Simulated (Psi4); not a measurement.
BF₂, charge +1, singlet, geometry from GFN2-xTB (a state made from the parent by changing its charge); CCSD(T)/6-31G** (Psi4).

Input for Psi4:
```
memory 2 GB

molecule {
1 1
F    -0.00000000   -0.00000000   -1.21895791
B     0.00000000    0.00000000    0.00000000
F     0.00000000    0.00000000    1.21895791
}

set {
  basis 6-31g**
  freeze_core true
  mp2_type conv
  scf_type pk
  puream true
  d_convergence 1e-8
}

energy('ccsd(t)')
print_variables()
```

Task: What does Psi4 print? Leave out banner, timings and long lists.

Result: 
```
   => Loading Basis Set <=

    Name: 6-31G**
    Role: ORBITAL
    Keyword: BASIS

         ---------------------------------------------------------
                                   SCF
               by Justin Turney, Rob Parrish, Andy Simmonett
                          and Daniel G. A. Smith
                              RHF Reference
         ---------------------------------------------------------

  ==> Geometry <==

    Molecular point group: d2h
    Full point group: D_inf_h

    Geometry (in Angstrom), charge = 1, multiplicity = 1:

       Center              X                  Y                   Z               Mass
    ------------   -----------------  -----------------  -----------------  -----------------
         F            0.000000000000     0.000000000000    -1.218957910000    18.998403162730
         B            0.000000000000     0.000000000000     0.000000000000    11.009305360000
         F            0.000000000000     0.000000000000     1.218957910000    18.998403162730

  Running in d2h symmetry.

  Rotational constants: A = ************  B =      0.29859  C =      0.29859 [cm^-1]
  Rotational constants: A = ************  B =   8951.43545  C =   8951.43545 [MHz]
  Nuclear repulsion =   56.653002885419561

  Charge       = 1
  Multiplicity = 1
  Electrons    = 22
  Nalpha       = 11
  Nbeta        = 11

  ==> Algorithm <==

  SCF Algorithm Type is PK.
  DIIS enabled.
  MOM disabled.
  Fractional occupation disabled.
  Guess Type is SAD.
  Energy threshold   = 1.00e-08
  Density threshold  = 1.00e-08
  Integral threshold = 1.00e-12

  ==> Primary Basis <==

  Basis Set: 6-31G**
    Blend: 6-31G**
    Number of shells: 18
    Number of basis functions: 42
    Number of Cartesian functions: 45
    Spherical Harmonics?: true
    Max angular momentum: 2

  ==> Integral Setup <==

  Using in-core PK algorithm.
   Calculation information:
      Number of atoms:                   3
      Number of AO shells:              18
      Number of primitives:             45
      Number of atomic orbitals:        45
      Number of basis functions:        42

      Integral cutoff                 1.00e-12
      Number of threads:                 1

  Performing in-core PK
  Using 816312 doubles for integral storage.
  We computed 14316 shell quartets total.
  Whereas there are 14706 unique shell quartets.

  ==> DiskJK: Disk-Based J/K Matrices <==

    J tasked:                  Yes
    K tasked:                  Yes
    wK tasked:                  No
    Schwarz Cutoff:          1E-12

  Minimum eigenvalue in the overlap matrix is 1.0586219746E-02.
  Reciprocal condition number of the overlap matrix is 3.2534060373E-03.
    Using symmetric orthogonalization.

  ==> Pre-Iterations <==

  SCF Guess: Superposition of Atomic Densities via on-the-fly atomic UHF (no occupation information).

   -------------------------
    Irrep   Nso     Nmo
   -------------------------
     Ag        12      12
     B1g        2       2
     B2g        4       4
     B3g        4       4
     Au         1       1
     B1u        9       9
     B2u        5       5
     B3u        5       5
   -------------------------
    Total      42      42
   -------------------------

  ==> Iterations <==

                        Total Energy        Delta E     RMS |[F,P]|

   @RHF iter SAD:  -223.04985228144369   -2.23050e+02   0.00000e+00
   @RHF iter   1:  -223.24481577603507   -1.94963e-01   2.18116e-02 ADIIS/DIIS
   @RHF iter   2:  -223.29340871055788   -4.85929e-02   1.18384e-02 ADIIS/DIIS
   @RHF iter   3:  -223.30645025865331   -1.30415e-02   2.29280e-03 ADIIS/DIIS
   @RHF iter   4:  -223.30697783747877   -5.27579e-04   2.89447e-04 ADIIS/DIIS
   @RHF iter   5:  -223.30700165997914   -2.38225e-05   7.50535e-05 DIIS
   @RHF iter   6:  -223.30700374414010   -2.08416e-06   1.04738e-05 DIIS
   @RHF iter   7:  -223.30700377726788   -3.31278e-08   7.56137e-07 DIIS
   @RHF iter   8:  -223.30700377739359   -1.25709e-10   8.76288e-08 DIIS
   @RHF iter   9:  -223.30700377739504   -1.44951e-12   5.19281e-09 DIIS
  Energy and wave function converged.

  ==> Post-Iterations <==

    Orbital Energies [Eh]
    ---------------------

    Doubly Occupied:

[...]
    Virtual:

[...]
      12Ag     3.700373

    Final Occupation by Irrep:
             Ag   B1g   B2g   B3g    Au   B1u   B2u   B3u
    DOCC [     4,    0,    1,    1,    0,    3,    1,    1 ]
    NA   [     4,    0,    1,    1,    0,    3,    1,    1 ]
    NB   [     4,    0,    1,    1,    0,    3,    1,    1 ]

  @RHF Final Energy:  -223.30700377739504

   => Energetics <=

    Nuclear Repulsion Energy =             56.6530028854195606
    One-Electron Energy =                -415.3413398881497187
    Two-Electron Energy =                 135.3813332253351405
    Total Energy =                       -223.3070037773950389

Computation Completed

Properties will be evaluated at   0.000000,   0.000000,   0.000000 [a0]

Properties computed using the SCF density matrix

 Multipole Moments:

 ------------------------------------------------------------------------------------
     Multipole            Electronic (a.u.)      Nuclear  (a.u.)        Total (a.u.)
 ------------------------------------------------------------------------------------

 L = 1.  Multiply by 2.5417464519 to convert [e a0] to [Debye]
 Dipole X            :          0.0000000            0.0000000            0.0000000
 Dipole Y            :          0.0000000            0.0000000            0.0000000
 Dipole Z            :          0.0000000            0.0000000            0.0000000
 Magnitude           :                                                    0.0000000

 ------------------------------------------------------------------------------------

 MINTS: Wrapper to libmints.
   by Justin Turney

   Calculation information:
      Number of threads:                 1
      Number of atoms:                   3
      Number of AO shells:              18
[...]
	Size of irrep 7 of tijab amplitudes:       0.001 (MW) /      0.008 (MB)
	Total:                                     0.008 (MW) /      0.065 (MB)

	Nuclear Rep. energy          =     56.65300288541956
	SCF energy                   =   -223.30700377739504
	One-electron energy          =   -137.10772085910821
	Two-electron energy          =     57.86018385355268
	Reference energy             =   -223.30700377739637

            **************************
            *                        *
            *        CCENERGY        *
            *                        *
            **************************

    Nuclear Rep. energy (wfn)     =   56.653002885419561
    SCF energy          (wfn)     = -223.307003777395039
    Reference energy    (file100) = -223.307003777396375

    Input parameters:
    -----------------
    Wave function   =     CCSD_T
    Reference wfn   =     RHF
    Brueckner       =     No
    Maxiter         =     50
    R_Convergence   =     1.0e-07
    E_Convergence   =     1.0e-06
    Restart         =     Yes
    DIIS            =     Yes
    AO Basis        =     NONE
    ABCD            =     NEW
    Cache Level     =     2
    Cache Type      =     LOW
    Print Level     =     1
    Num. of threads =     1
    # Amps to Print =     10
    Print MP2 Amps? =     No
    Analyze T2 Amps =     No
    Print Pair Ener =     No
    Local CC        =     No
    SCS-MP2         =     False
    SCSN-MP2        =     False
    SCS-CCSD        =     False

MP2 correlation energy -0.3978890108485149
                Solving CC Amplitude Equations
                ------------------------------
  Iter             Energy              RMS        T1Diag      D1Diag    New D1Diag    D2Diag
  ----     ---------------------    ---------   ----------  ----------  ----------   --------
     0        -0.397889010848515    0.000e+00    0.000000    0.000000    0.000000    0.105203
     1        -0.387083915881695    6.780e-02    0.015215    0.039530    0.039530    0.101055
     2        -0.397304342962213    2.303e-02    0.014396    0.037855    0.037855    0.107197
     3        -0.400027509554522    9.724e-03    0.017197    0.045650    0.045650    0.110465
     4        -0.399897341787046    1.525e-03    0.017539    0.046694    0.046694    0.111017
     5        -0.399849996120751    4.274e-04    0.017606    0.046929    0.046929    0.111086
     6        -0.399851498222619    1.191e-04    0.017629    0.047013    0.047013    0.111095
     7        -0.399847707609930    3.037e-05    0.017631    0.047025    0.047025    0.111092
     8        -0.399847045896529    8.792e-06    0.017631    0.047027    0.047027    0.111091
     9        -0.399847409601059    2.111e-06    0.017631    0.047028    0.047028    0.111092
    10        -0.399847374422422    5.796e-07    0.017631    0.047027    0.047027    0.111092
    11        -0.399847403323928    1.280e-07    0.017631    0.047027    0.047027    0.111092
    12        -0.399847400150177    2.722e-08    0.017631    0.047027    0.047027    0.111092

    Iterations converged.

    Largest TIA Amplitudes:
              6  23        -0.0457172856
              7  27        -0.0457172856
              1   0         0.0178503489
              6  24        -0.0105211029
              7  28        -0.0105211029
              1   1         0.0097382843
              5  17        -0.0054446908
              1   6        -0.0045141120
              4  17        -0.0042019531
              0   0        -0.0036760590

    Largest TIjAb Amplitudes:
      2   2  27  27        -0.0331695200
      3   3  23  23        -0.0331695200
      6   6  23  23        -0.0315528693
      7   7  27  27        -0.0315528693
      2   3  27  23        -0.0263656844
      3   2  23  27        -0.0263656844
      2   2  10  10        -0.0219111071
      3   3  13  13        -0.0219111071
      6   7  23  27        -0.0214373251
      7   6  27  23        -0.0214373251

    SCF energy       (wfn)                    = -223.307003777395039
    Reference energy (file100)                = -223.307003777396375

    Opposite-spin MP2 correlation energy      =   -0.286325879825931
    Same-spin MP2 correlation energy          =   -0.111563131022584
    Singles MP2 correlation energy            =   -0.000000000000000
    MP2 correlation energy                    =   -0.397889010848515
      * MP2 total energy                      = -223.704892788244877

    Opposite-spin CCSD correlation energy     =   -0.302077192504041
    Same-spin CCSD correlation energy         =   -0.097770207646136
    Singles CCSD correlation energy           =    0.000000000000000
    CCSD correlation energy                   =   -0.399847400150177
      * CCSD total energy                     = -223.706851177546554

            **************************
            *                        *
            *        CCTRIPLES       *
            *                        *
            **************************

    Wave function   =    CCSD_T
    Reference wfn   =      RHF

    Nuclear Rep. energy (wfn)                =   56.653002885419561
    SCF energy          (wfn)                = -223.307003777395039
    Reference energy    (file100)            = -223.307003777396375
    CCSD energy         (file100)            =   -0.399847400150177
    Total CCSD energy   (file100)            = -223.706851177546554

    Number of ijk index combinations:              120
    Approx. words needed per explicit thread:            2048
    Number of threads for explicit ijk threading:    1

    MKL num_threads set to 1 for explicit threading.

    (T) energy                                =   -0.009245860210863
      * CCSD(T) total energy                  = -223.716097037757407

  Variable Map:
  ----------------------------------------------------------------------------
[...]
  Array Variable Map:
  ----------------------------------------------------------------------------
[...]
[...]
```
